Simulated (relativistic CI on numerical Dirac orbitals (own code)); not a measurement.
Line list: Electric-dipole lines, Cn11+

Method of calculation: Dirac-Coulomb-Breit CI, KLI orbitals optimised for each configuration, model QED, unscaled Slater integrals (own radial code, finite nucleus).

Configurations in the expansion (outside the closed core [Xe] 4f14 5d10): 5f14 6s2 6p6 6d, 5f14 6s2 6p6 7s, 5f14 6s2 6p6 6f, 5f14 6s2 6p5 6d2, 5f14 6s2 6p6 7p, 5f14 6s2 6p6 6g, 5f14 6s2 6p6 7d, 5f14 6s2 6p6 5g, 5f14 6s2 6p5 6d 6f, 5f14 6s2 6p6 8s, 5f13 6s2 6p6 6d2, 5f14 6s 6p6 6d2, 5f14 6s2 6p6 8p, 5f14 6s2 6p5 6d 7s, 5f13 6s2 6p6 6d 5g, 5f14 6s2 6p6 7f, 5f13 6s2 6p6 6d 7s, 5f14 6s2 6p5 6d 6g, 5f14 6s2 6p6 9s, 5f14 6s2 6p5 6d 7p, 5f14 6s 6p6 6d 6f, 5f13 6s2 6p6 6d 7p. Double excitations out of closed p, d and f shells are left out; levels of such configurations are missing from the list, as are those of other unlisted configurations, and high levels can miss mixing partners.

```csv
λ vac (nm),Lower,Upper,A (s⁻¹),E lower (eV),E upper (eV)
11.164,5f14 6s2 6p6 7s 2S_1/2 [3],5f14 6s2 6p5 6d 7s 2P°_3/2 [363],4.04e+11,22.343,133.405
11.331,5f14 6s2 6p6 7s 2S_1/2 [3],5f14 6s2 6p5 6d 7s 2P°_1/2 [355],1.06e+12,22.343,131.760
11.354,5f14 6s2 6p6 7s 2S_1/2 [3],5f14 6s2 6p5 6d 7s 4D°_3/2 [353],6.27e+11,22.343,131.545
11.410,5f14 6s2 6p6 6d 2D_3/2 [1],5f14 6s2 6p5 6d2 2D°_3/2 [188],4.42e+11,0.000,108.660
11.425,5f14 6s2 6p6 6d 2D_5/2 [2],5f14 6s2 6p5 6d2 2F°_7/2 [252],3.46e+11,5.255,113.774
11.516,5f14 6s2 6p6 6d 2D_3/2 [1],5f14 6s2 6p5 6d2 2D°_3/2 [184],4.28e+11,0.000,107.667
11.575,5f14 6s2 6p6 6d 2D_5/2 [2],5f14 6s2 6p5 6d2 2D°_5/2 [234],6.13e+11,5.255,112.369
11.651,5f14 6s2 6p6 6d 2D_5/2 [2],5f13 6s2 6p6 6d 7s 2F°_7/2 [228],1.28e+11,5.255,111.670
12.052,5f14 6s2 6p6 6d 2D_3/2 [1],5f14 6s2 6p5 6d2 4G°_5/2 [157],2.31e+11,0.000,102.877
13.574,5f14 6s2 6p6 7p 2P°_1/2 [4],5f13 6s2 6p6 6d 7p 2D_3/2 [345],2.45e+11,37.445,128.784
13.838,5f14 6s2 6p6 6d 2D_5/2 [2],5f13 6s2 6p6 6d2 2D°_5/2 [134],1.92e+11,5.255,94.850
13.918,5f14 6s2 6p6 6d 2D_5/2 [2],5f13 6s2 6p6 6d2 2F°_7/2 [132],1.73e+11,5.255,94.335
13.965,5f14 6s2 6p6 6d 2D_3/2 [1],5f13 6s2 6p6 6d2 2F°_5/2 [92],1.80e+11,0.000,88.780
13.997,5f14 6s2 6p6 6d 2D_3/2 [1],5f13 6s2 6p6 6d2 2D°_3/2 [91],1.64e+11,0.000,88.580
16.251,5f14 6s2 6p6 6d 2D_3/2 [1],5f14 6s2 6p5 6d 7s 2F°_5/2 [45],1.32e+11,0.000,76.293
16.417,5f14 6s2 6p6 6d 2D_5/2 [2],5f14 6s2 6p5 6d 7s 2F°_7/2 [55],8.13e+10,5.255,80.775
18.825,5f14 6s2 6p6 7p 2P°_3/2 [9],5f14 6s2 6p5 6d 7p 2D_5/2 [297],1.89e+11,52.815,118.676
18.859,5f14 6s2 6p6 7p 2P°_1/2 [4],5f14 6s2 6p5 6d 7p 2D_3/2 [159],1.82e+11,37.445,103.187
18.888,5f14 6s2 6p6 6d 2D_3/2 [1],5f14 6s2 6p5 6d2 2F°_5/2 [32],2.58e+11,0.000,65.642
18.890,5f14 6s2 6p6 7s 2S_1/2 [3],5f14 6s2 6p5 6d 7s 2P°_3/2 [89],2.32e+11,22.343,87.979
19.063,5f14 6s2 6p6 7p 2P°_3/2 [9],5f14 6s2 6p5 6d 7p 2P_3/2 [287],2.17e+11,52.815,117.854
19.324,5f14 6s2 6p6 6d 2D_5/2 [2],5f14 6s2 6p5 6d2 2P°_3/2 [35],1.50e+11,5.255,69.415
19.439,5f14 6s2 6p5 6d2 4G°_11/2 [16],5f14 6s2 6p5 6d 6f 2I_13/2 [308],6.49e+10,56.594,120.374
19.878,5f14 6s2 6p6 6d 2D_5/2 [2],5f14 6s2 6p5 6d2 2F°_7/2 [34],1.40e+11,5.255,67.626
19.893,5f14 6s2 6p5 6d2 4F°_5/2 [7],5f14 6s2 6p5 6d 6f 4G_7/2 [241],1.32e+11,50.829,113.154
20.024,5f14 6s2 6p5 6d2 4G°_7/2 [8],5f14 6s2 6p5 6d 6f 2G_9/2 [247],1.75e+11,51.681,113.598
20.159,5f14 6s2 6p5 6d2 4G°_9/2 [13],5f14 6s2 6p5 6d 6f 4G_11/2 [276],6.26e+10,55.276,116.778
20.237,5f14 6s2 6p5 6d2 4D°_1/2 [5],5f14 6s2 6p5 6d 6f 4F_3/2 [217],1.61e+11,49.592,110.857
20.340,5f14 6s2 6p5 6d2 4G°_9/2 [13],5f14 6s2 6p5 6d 6f 2H_11/2 [273],1.24e+11,55.276,116.234
20.349,5f14 6s2 6p5 6d2 4D°_7/2 [12],5f14 6s2 6p5 6d 6f 4F_9/2 [269],9.37e+10,55.085,116.013
20.361,5f14 6s2 6p5 6d2 2G°_7/2 [18],5f14 6s2 6p5 6d 6f 2G_9/2 [286],1.27e+11,56.879,117.771
20.403,5f14 6s2 6p5 6d2 2F°_5/2 [32],5f14 6s2 6p5 6d 6f 2G_7/2 [335],2.47e+11,65.642,126.409
20.407,5f14 6s2 6p5 6d2 4G°_7/2 [8],5f14 6s2 6p5 6d 6f 4G_9/2 [235],6.08e+10,51.681,112.436
20.425,5f14 6s2 6p5 6d2 4G°_11/2 [16],5f14 6s2 6p5 6d 6f 4H_13/2 [282],1.39e+11,56.594,117.295
20.519,5f14 6s2 6p5 6d2 4P°_3/2 [11],5f14 6s2 6p5 6d 6f 2D_5/2 [257],1.23e+11,54.015,114.438
20.637,5f14 6s2 6p5 6d2 4G°_11/2 [16],5f14 6s2 6p5 6d 6f 4H_13/2 [275],8.60e+10,56.594,116.672
20.681,5f14 6s2 6p5 6d2 2G°_9/2 [27],5f14 6s2 6p5 6d 6f 2H_11/2 [316],2.24e+11,62.542,122.492
20.752,5f14 6s2 6p5 6d2 2F°_7/2 [20],5f14 6s2 6p5 6d 6f 2G_9/2 [292],9.45e+10,58.446,118.192
20.760,5f14 6s2 6p5 6d2 2G°_9/2 [24],5f14 6s2 6p5 6d 6f 4G_11/2 [298],1.70e+11,59.406,119.128
20.811,5f14 6s2 6p5 6d2 2H°_11/2 [25],5f14 6s2 6p5 6d 6f 2I_13/2 [308],2.56e+11,60.796,120.374
21.063,5f14 6s2 6p5 6d2 2F°_7/2 [34],5f14 6s2 6p5 6d 6f 2G_9/2 [337],2.80e+11,67.626,126.489
22.191,5f14 6s2 6p5 6d2 4D°_5/2 [10],5f14 6s2 6p5 6d 6f 4D_7/2 [204],7.68e+10,53.911,109.783
22.208,5f14 6s2 6p5 6d2 4G°_9/2 [13],5f14 6s2 6p5 6d 6f 2H_11/2 [221],5.82e+10,55.276,111.106
34.334,5f14 6s2 6p6 7p 2P°_1/2 [4],5f14 6s2 6p6 7d 2D_3/2 [39],3.49e+10,37.445,73.556
54.015,5f14 6s2 6p6 7p 2P°_3/2 [9],5f14 6s2 6p6 7d 2D_5/2 [43],1.87e+10,52.815,75.768
```

Terms are leading LS components. Brackets give the number of a level in order of energy, since labels repeat. The list gives strong lines, with weight on those to low levels, without lines whose two gauges differ by over a factor of 2.5, among the lowest 400 of 928 levels, so that lines to higher ones, which can be the strongest, are missing. Levels whose partners in the same complex of configurations lie outside the list can be far off, and so can their lines. Rates are taken at the computed energies, electric ones in the length gauge.

At this charge transitions that keep the count of f electrons are usually good to a few per cent. Terms inside the open d or f shell come out 10 to 20 % too wide with unscaled integrals. Levels and lines within the n = 5 or 6 shells can be off by up to 10 % or somewhat more, and those that change n by about 2 %, since core polarisation is missing. Levels that differ in their count of f electrons can be misplaced by several ten thousand cm⁻¹, since the correlation energy of f electrons is missing or only estimated; rates across such gaps can be off by orders of magnitude.

LS names give the leading component of a level, which can be under half, so a name can repeat, a term be missing and a line seem to break the LS rules.

Timing: the calculation behind this took 5.5 s on one thread of Intel Xeon Platinum 8259CL (Skylake/Cascade Lake). The host was shared with other jobs, which can slow a run.
